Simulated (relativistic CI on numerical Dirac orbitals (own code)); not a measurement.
## Sensitivity of the levels of Lv XCI to α and to the nuclear radius

Calculated at this level of theory: Dirac-Coulomb-Breit CI, separate exchange-only KLI orbitals for each configuration, derivatives by finite differences, unscaled Slater integrals, QED left out (own radial code, finite nucleus).

Configuration list (outside the closed core [Ne]): 3s2.3p6.3d8, 3s2.3p5.3d9, 3s2.3p4.3d10, 3s.3p6.3d9, 3p6.3d10, 3s2.3p6.3d7.4s, 3s.3p5.3d10, 3s2.3p6.3d7.4p. Levels of other configurations are missing.

With x = (α/α₀)² − 1 an excitation energy changes as ω = ω₀ + qx; K = 2q/ω₀ is the relative enhancement. Terms are leading LS components, so labels can repeat. The field-shift factor is F = δν/δ⟨r²⟩ for the transition from the lowest level.

Lowest level 3s2.3p6.3d8 3F_4.

| Level | ω₀ (cm⁻¹) | q (cm⁻¹) | F (GHz/fm²) |
| --- | --- | --- | --- |
| 3s2.3p6.3d8 1D_2 | 142355 | 27630 | 8.27 |
| 3s2.3p6.3d8 1S_0 | 464272 | 71810 | 45 |
| 3s2.3p6.3d8 3F_3 | 4525137 | 4.796e+06 | 1760 |
| 3s2.3p6.3d8 3P_2 | 4668966 | 4.807e+06 | 1760 |
| 3s2.3p6.3d8 1G_4 | 4712223 | 4.768e+06 | 1770 |
| 3s2.3p6.3d8 3P_1 | 4764952 | 4.843e+06 | 1780 |
| 3s2.3p6.3d8 3F_2 | 9154661 | 9.602e+06 | 3520 |
| 3s2.3p6.3d8 3P_0 | 9525112 | 9.658e+06 | 3560 |
| 3s2.3p5.3d9 3F°_4 | 10007176 | 5.43e+06 | 3320 |
| 3s2.3p5.3d9 1D°_2 | 10162899 | 5.461e+06 | 3330 |
| 3s2.3p5.3d9 3D°_3 | 10394287 | 5.476e+06 | 3360 |
| 3s2.3p5.3d9 1P°_1 | 10563169 | 5.511e+06 | 3290 |
| 3s2.3p5.3d9 3D°_2 | 14749284 | 1.024e+07 | 5110 |

At this charge energies of transitions that change n are usually good to better than 1 %, and those within a shell (Δn = 0) to a few per cent.

Question: Which transition from the lowest level has the largest |K|?

Answer: 3s2.3p6.3d8 3F_3 at 4525137 cm⁻¹, K = 2.12.
